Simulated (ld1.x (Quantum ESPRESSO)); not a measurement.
# Scattering properties, TM semilocal potential for Pu (Z = 94)

| Item | Value |
| --- | --- |
| Element | Pu |
| Generator | ld1.x (Quantum ESPRESSO) 7.5 |
| Type | norm-conserving Troullier–Martins (semilocal form) |
| Functional | LDA (PZ) |
| Relativity | scalar-relativistic |
| Frozen core | [Xe] 4f14 5d10 |
| Valence charge | 16 |
| Reference configuration | 5f6 6s2 6p6 6d0 7s2 7p0 |
| Partial waves | 6s (bound): rc 1.85 bohr; 6d (bound, empty): rc 4.20 bohr; 5f (bound): rc 1.10 bohr; 6p (bound): rc 2.30 bohr |
| Local potential | the p channel |
| Core correction | a·sin(br)/r model core inside 1.05 bohr |

Occupied shells without a wave of their own: 7s. They enter only through the test configuration that unscreens the potential, and ld1.x also counts them in the model core charge.

The phase is arctan(r·u′/u) with u = r·R(r), unwrapped; energies in Ry, scanned from -6 to 5 Ry. A pole is an energy at which the radial function vanishes at the test radius. The pseudo phase is shifted by a multiple of π to meet the all-electron one at the reference energy, and phase errors are pseudo minus all-electron; the curves can meet again beyond the range given. Levels narrower than the energy grid can be missing from the lists of poles.

Question: For each channel, where are the poles, and over which energies does the pseudopotential scatter like the atom?

Answer:

```
channel  radius (bohr)  reference energy (Ry)  poles, all-electron      poles, pseudo  unbroken range about the reference energy with phases within 0.05 rad  phase error 1 Ry above the reference energy (rad)
      s           4.54                  -3.62    -3.61, 0.15, 3.01  -3.61, 0.08, 2.65                                                             below -0.6                                             -0.000
      p           4.54                  -1.66    -1.64, 0.91, 4.09  -1.64, 0.85, 3.69                                                             below -0.1                                             -0.001
      d           4.54                  -0.11           0.10, 2.21         0.10, 2.23                                                              below 0.8                                             +0.128
      f           4.54                  -0.16    -0.14, 1.59, 4.24  -0.14, 1.59, 4.24                                                        the whole range                                             +0.000
```

ld1.x takes every shell without a wave as core, so the model core holds the 7s electrons as well and exchange and correlation see them twice. This cancels in the reference configuration, but the file is broken for other ones, and its errors say nothing about a proper core correction.

Phases in the s channel:

```tsv
E (Ry)	all-electron	pseudo
-6.00	1.478	1.478
-5.74	1.476	1.476
-5.48	1.473	1.473
-5.22	1.470	1.470
-4.96	1.468	1.468
-4.70	1.465	1.465
-4.44	1.461	1.461
-4.18	1.457	1.457
-3.92	1.453	1.453
-3.66	1.447	1.447
-3.40	-1.698	-1.698
-3.14	-1.704	-1.704
-2.88	-1.711	-1.711
-2.62	-1.719	-1.719
-2.36	-1.729	-1.729
-2.10	-1.742	-1.742
-1.84	-1.757	-1.757
-1.58	-1.778	-1.778
-1.32	-1.809	-1.810
-1.06	-1.860	-1.861
-0.80	-1.963	-1.969
-0.54	-2.325	-2.378
-0.28	-4.077	-4.206
-0.02	-4.608	-4.649
0.24	-4.750	-4.781
0.50	-4.838	-4.876
0.76	-4.932	-5.001
1.02	-5.095	-5.299
1.28	-5.615	-6.561
1.54	-7.050	-7.453
1.80	-7.537	-7.663
2.06	-7.685	-7.753
2.32	-7.757	-7.806
2.58	-7.802	-7.845
2.84	-7.835	-7.878
3.10	-7.863	-7.910
3.36	-7.889	-7.949
3.62	-7.916	-8.005
3.88	-7.947	-8.114
4.14	-7.990	-8.483
4.40	-8.061	-10.187
4.66	-8.219	-10.717
4.92	-8.871	-10.845
```

The run behind this took 4.2 s of wall time on one thread (processor not recorded).
